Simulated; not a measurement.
Reaction (ligand exchange at the Si–O bond): `CO[SiH](Cl)Cl` + H–F → `F[SiH](Cl)Cl` + CH₃OH

Calculated with an electronic-structure code (gas phase, PBE0-D4/def2-TZVP geometries, no zero-point term in ΔE). CBS: MP2 limit from def2 TZ/QZ plus the TZ coupled-cluster correction, frozen cores. This one scheme is used for every species. DFT in def2-TZVPP. HSE06 is defined as in plane-wave codes. One conformer a species, not always the lowest.

`CO[SiH](Cl)Cl`:

```xyz
9

C     1.057    0.587    0.712
O     0.162    0.703   -0.378
Si   -0.977   -0.356   -0.806
Cl   -0.152   -2.178   -1.230
Cl   -2.320   -0.631    0.710
H     1.673   -0.311    0.617
H     1.704    1.464    0.705
H     0.513    0.552    1.660
H    -1.662    0.170   -1.991
```

H–F:

```xyz
2

F    -0.113    0.209    0.394
H     0.113   -0.209   -0.394
```

`F[SiH](Cl)Cl`:

Cartesian coordinates in Å:
```
F 1.089 -1.109 -0.456
Si -0.033 -0.055 -0.095
Cl 0.798 1.790 -0.105
Cl -0.748 -0.490 1.748
H -1.107 -0.137 -1.092
```

CH₃OH:

```xyz
6

C     0.109    0.333    0.066
O     0.118   -1.074    0.142
H     0.938    0.691    0.677
H    -0.817    0.767    0.462
H     0.258    0.697   -0.958
H    -0.606   -1.413   -0.388
```

```json
{"level": "r2SCAN-D4", "ΔE (eV)": "-0.32"}
{"level": "HSE06-D4", "ΔE (eV)": "-0.27"}
{"level": "PBE", "ΔE (eV)": "-0.35"}
{"level": "HF/CBS(def2)", "ΔE (eV)": "-0.40"}
```

(1) What does CCSD(T)/CBS give? (An estimate is asked.)

Largest T1 diagnostic among the species: 0.010.

## Answers

(1) The calculation gave: -0.25 eV. The listed levels differ from it by -0.07, -0.02, -0.10, -0.15 eV.

The D4 term adds +0.11 eV with B3LYP and +0.06 eV with PBE0; it sums over pairs of atoms, weighted by their polarisabilities, and B3LYP, whose exchange is more repulsive, gets the larger term. In def2-TZVPP, CCSD(T) changes the Hartree–Fock value by +0.12 eV (the triples alone add +0.02 eV) and MP2 changes it by +0.16 eV. Leaving LDA and LC-ωPBE aside and taking each functional with its dispersion term where it has one, the values, not all of them listed here, spread over 0.11 eV, from B97M-V to revPBE-D4. LDA lies +0.09 eV from PBE without D4.

B3LYP here is the variant with VWN-RPA as its local correlation; programs differ in this.

CCSD(T)/CBS has its own doubt, a few kJ/mol and more with outer-core shells, so smaller differences from it don't rank the levels.

Wall times of runs on species here (2 to 9 atoms): revPBE-D4/def2-TZVPP single point (4 runs), 0.15 to 2.1 s each on 2 to 4 threads; PBE0-D4/def2-TZVPP single point (4 runs), 0.15 to 3.3 s each on 2 to 4 threads; HSE06-D4/def2-TZVPP single point, 2 s on 2 threads; B97M-V/def2-TZVPP single point (4 runs), 0.45 to 10 s each on 2 to 4 threads; PBE0-D4/def2-TZVP relaxation (4 runs), 0.76 to 27 s each on 2 to 4 threads; PBE0-D4/def2-TZVP vibrational analysis (4 runs), 1.2 s to 2.3 min each on 2 to 4 threads. The processor was Arm Neoverse V1 (where recorded). Some hosts were shared, so the times are rough. The program was a development build.
